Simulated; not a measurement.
Spin polarisation of the 7p5 shell in Ts. Start: [Rn] 5f14 6d10 7s2 7p(up 2.5, down 2.5); electrons of 7p are moved from spin down to spin up, other shells keep equal spins. Method: non-relativistic Kohn-Sham, LDA (Slater exchange, Perdew-Wang correlation), spin-polarised, spherical densities, point nucleus; computed with a radial shooting solver on a logarithmic mesh with Libxc functionals.

| moment (Bohr magnetons) | E - E(0) (eV) | e(7p up) (eV) | e(7p down) (eV) | 7s down minus up (eV) | 6d down minus up (eV) | 6p down minus up (eV) |
|---|---|---|---|---|---|---|
| 0 | 0.000 | -6.540 | -6.540 | 0.000 | 0.000 | 0.000 |
| 0.25 | -0.006 | -6.590 | -6.489 | 0.103 | 0.024 | 0.013 |
| 0.5 | -0.025 | -6.638 | -6.435 | 0.206 | 0.049 | 0.027 |
| 0.75 | -0.057 | -6.685 | -6.380 | 0.309 | 0.073 | 0.040 |
| 1 | -0.102 | -6.730 | -6.323 | 0.413 | 0.097 | 0.054 |

At moment 1 the spin-polarisation energy is -0.102 eV and the 7p exchange splitting 0.407 eV, that is 0.407 eV per Bohr magneton; E = -I m^2/4 would give I = 0.407 eV.

Timing: 5 timed runs behind this took 0.26 to 0.29 s of wall time each (median 0.27 s), on one thread (processor not recorded).
